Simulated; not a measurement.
Gas-phase electronic energies from the program, PBE0-D4/def2-TZVP geometries. CBS: MP2 limit from def2 TZ/QZ plus the TZ coupled-cluster correction, frozen cores. This one scheme is used for every species. DFT in def2-TZVPP.

`[SiH3][Al]([Cl])[Cl]` + CH₄ → `[CH3][Al]([SiH3])[Cl]` + HCl  (formal exchange of groups at the Al–Cl bond)

```csv
level,ΔE (kcal/mol)
PBE-D4,38.9
r2SCAN-D4,41.1
r2SCAN0-D4,41.4
revPBE,39.2
BLYP,40.2
CAM-B3LYP,40.7
CCSD/def2-SVP,42.1
MP2/def2-QZVPP,41.4
```

Q: What does CCSD(T)/CBS give? (Estimate.)

A: The calculation gave: +40.5 kcal/mol. The listed levels differ from it by -1.6, 0.6, 0.9, -1.3, -0.3, 0.2, 1.6, 0.9 kcal/mol.

Largest T1 diagnostic among the species: 0.011.

Leaving LDA and LC-ωPBE aside and taking each functional with its dispersion term where it has one, the values, not all of them listed here, spread over 3.3 kcal/mol, from PBE-D4 to BHLYP-D4. LDA lies −1.3 kcal/mol from PBE without D4. From BLYP to BHLYP (50 % exact exchange), in def2-TZVPP and without D4, ΔE moves by +1.9 kcal/mol. In def2-TZVPP, CCSD(T) changes the Hartree–Fock value by −4.1 kcal/mol (the triples alone add −0.3 kcal/mol) and MP2 changes it by −2.9 kcal/mol.

CCSD(T)/CBS has its own doubt, a few kJ/mol and more with outer-core shells, so smaller differences from it don't rank the levels.

Wall-clock times of runs on species here (2 to 10 atoms): CCSD(T)/def2-SVP single point (4 runs), 0.1 to 3.7 s each; PBE0-D4/def2-TZVPP single point (4 runs), 0.2 to 7 s each; PBE0-D4/def2-TZVP relaxation (4 runs), 0.65 to 33 s each; PBE0-D4/def2-TZVP vibrational analysis (4 runs), 1.5 s to 3.5 min each. They ran on 2 threads (processor not recorded). The program was a development build.
